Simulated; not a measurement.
Reactions of `[SiH3]C1(S)CO1`.

Calculated with an electronic-structure code (gas phase, PBE0-D4/def2-TZVP geometries, no zero-point term in ΔE). CCSD(T)/CBS is the MP2 limit (def2-TZVPP, def2-QZVPP) plus CCSD(T) − MP2 in def2-TZVPP, frozen cores. This one scheme is used for every species. For Ge, Se outer-core shells are correlated without core-valence functions, which leaves a few kJ/mol of doubt a bond. Scalar relativity is left out up to krypton. Each species was taken in one conformer, which may not be the lowest.

Problem. Order these by ΔE at CCSD(T)/CBS, lowest first. (Best estimate.)
A. `[SiH3]C1(S)CO1` + `FB[SeH]` → `FB([SiH3])[SeH]` + `SC1CO1`
B. `[SiH3]C1(S)CO1` + `C[NH][GeH3]` → `C[N]([SiH3])[GeH3]` + `SC1CO1`
C. `[SiH3]C1(S)CO1` + `N[SiH](N)[SiH3]` → `N[Si](N)([SiH3])[SiH3]` + `SC1CO1`
D. `[SiH3]C1(S)CO1` + `[OH][Al]([OH])[SH]` → `[OH][Al]([SH])[O][SiH3]` + `SC1CO1`

Solution. D (-118.7 kJ/mol), B (-64.0 kJ/mol), C (-4.5 kJ/mol), A (+10.8 kJ/mol).

Largest T1 diagnostic: 0.013, for `FB([SiH3])[SeH]`.

Wall times of runs on species here: PBE0-D4/def2-TZVP vibrational analysis (7 runs), 41 s to 9.5 min each. They ran on 2 to 4 threads of AMD EPYC or Arm Neoverse V1 (where recorded). Some shared hosts; development build.
